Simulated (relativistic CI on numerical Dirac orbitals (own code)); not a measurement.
Inner-shell lines of Lv LXXXII

Calculated at this level of theory: Dirac-Coulomb-Breit CI, orbitals from a KLI potential per configuration, QED by a radiative potential, valence Slater integrals scaled by 0.9 (own radial code, finite nucleus).

Configuration list (outside the closed core [Ne] 3s2 3d10): 3p⁶4s²4p⁵, 3p⁵4s²4p⁵4d, 3p⁵4s²4p⁵5s, 3p⁵4s²4p⁵5d, 3p⁵4s4p⁶5d, 3p⁵4s4p⁶5s, 3p⁶4s4p⁶. Levels of other configurations are missing.

The table holds the strongest lines. The upper levels have an inner-shell vacancy. Auger decay, open to those above the ionisation limit, is not computed, and radiative decays to configurations outside the model are missing too. Absolute energies can be off by a few tenths of a per cent, and at this charge the scaling can make term splittings too narrow, so close lines can change order. LS names give the leading component, which can be well under half, for lower levels too. Brackets number the levels in order of energy.

```tsv
λ (Å)	Upper	Lower	A (s⁻¹)	gA (s⁻¹)
1.73473	3p⁵4s²4p⁵4d ²D5/2 [18]	3p⁶4s²4p⁵ ²P°3/2 [1]	1.10e+14	6.60e+14
1.73257	3p⁵4s²4p⁵4d ²D5/2 [21]	3p⁶4s²4p⁵ ²P°3/2 [1]	7.98e+14	4.79e+15
1.73141	3p⁵4s²4p⁵4d ²P1/2 [23]	3p⁶4s²4p⁵ ²P°3/2 [1]	5.90e+14	1.18e+15
1.73077	3p⁵4s²4p⁵4d ²P3/2 [26]	3p⁶4s²4p⁵ ²P°3/2 [1]	8.06e+14	3.22e+15
1.73057	3p⁵4s²4p⁵4d ²P1/2 [40]	3p⁶4s²4p⁵ ²P°1/2 [2]	9.48e+14	1.90e+15
1.72985	3p⁵4s²4p⁵4d ²D3/2 [42]	3p⁶4s²4p⁵ ²P°1/2 [2]	9.04e+14	3.62e+15
1.28566	3p⁵4s²4p⁵5d ²D5/2 [66]	3p⁶4s²4p⁵ ²P°3/2 [1]	1.86e+14	1.12e+15
1.28549	3p⁵4s²4p⁵5d ²S1/2 [68]	3p⁶4s²4p⁵ ²P°3/2 [1]	4.35e+14	8.70e+14
1.28543	3p⁵4s²4p⁵5d ²P3/2 [69]	3p⁶4s²4p⁵ ²P°3/2 [1]	2.32e+14	9.28e+14
1.28317	3p⁵4s4p⁶5d ²P°3/2 [126]	3p⁶4s4p⁶ ²S1/2 [3]	2.88e+14	1.15e+15
1.28316	3p⁵4s4p⁶5d ²P°1/2 [128]	3p⁶4s4p⁶ ²S1/2 [3]	4.92e+14	9.85e+14
1.28306	3p⁵4s²4p⁵5d ²D5/2 [77]	3p⁶4s²4p⁵ ²P°3/2 [1]	2.11e+14	1.27e+15
1.28298	3p⁵4s²4p⁵5d ²P3/2 [78]	3p⁶4s²4p⁵ ²P°3/2 [1]	1.89e+14	7.54e+14
1.28264	3p⁵4s²4p⁵5d ²D3/2 [111]	3p⁶4s²4p⁵ ²P°1/2 [2]	2.40e+14	9.59e+14
1.2825	3p⁵4s²4p⁵5d ²P1/2 [113]	3p⁶4s²4p⁵ ²P°1/2 [2]	5.06e+14	1.01e+15
1.28247	3p⁵4s²4p⁵5d ²D3/2 [115]	3p⁶4s²4p⁵ ²P°1/2 [2]	2.61e+14	1.04e+15
1.28241	3p⁵4s4p⁶5d ²P°3/2 [131]	3p⁶4s4p⁶ ²S1/2 [3]	2.10e+14	8.39e+14
1.20324	3p⁵4s²4p⁵4d ²D5/2 [93]	3p⁶4s²4p⁵ ²P°3/2 [1]	1.96e+14	1.17e+15
1.20309	3p⁵4s²4p⁵4d ²P3/2 [94]	3p⁶4s²4p⁵ ²P°3/2 [1]	2.24e+14	8.95e+14
1.20283	3p⁵4s²4p⁵4d ²D3/2 [134]	3p⁶4s²4p⁵ ²P°1/2 [2]	2.14e+14	8.57e+14
```

The run behind this took 0.71 s of wall time on one thread (processor not recorded).
